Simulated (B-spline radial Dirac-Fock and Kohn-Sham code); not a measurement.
# Binding energies of Pu⁸¹⁺

System: plutonium as Pu⁸¹⁺ in the configuration 1s2 2s2 2p6 3s2 3p1; nuclear rms radius 5.8948 fm (A = 244).

The computed values come from a radial atomic solver: Dirac-Fock (average of configuration) total-energy differences with a finite nucleus, the Breit interaction including its frequency dependence, and self-energy and vacuum-polarisation corrections. Correlation and solid-state effects are left out. Energies are counted from the vacuum level.

All terms are in eV, carry their sign (relaxation lowers the binding energy) and add up to the binding energy; ⟨r⟩ is the mean radius of the orbital in the initial state.

```csv
subshell,−ε (Koopmans),relaxation,Breit,QED,binding energy,⟨r⟩ (bohr)
K (1s),130794.1,-33.40,-502.28,-277.79,129980.6,0.013
L1 (2s),30968.4,-5.29,-61.33,-48.10,30853.7,0.054
L2 (2p1/2),30219.7,-8.33,-102.62,-4.88,30103.9,0.044
L3 (2p3/2),25841.1,-5.30,-50.84,-7.01,25777.9,0.054
M1 (3s),12521.7,-0.45,-15.70,-13.17,12492.4,0.133
"M2,3 (3p)",11494.1,-0.43,-16.57,-2.32,11474.8,0.138
```

For the deepest level, K (1s), the Breit terms make up -0.386 % of the binding energy, QED -0.214 % and orbital relaxation -0.026 %.

Going to the tabulated ground configuration of the next ion removes an electron from M2,3 (3p), computed at 11474.8 eV. NIST lists 12260 ± 160 eV as the ionisation energy of this species (theoretical), +785.20 eV from the computed value. Where a p, d or f shell is open in either ion the computed value averages over both j values and all terms, while the table refers to the lowest levels; that difference holds spin-orbit splitting (largest in heavy or highly charged ions), term energies where several electrons share open shells, and correlation, and it can reach 10 % or more.
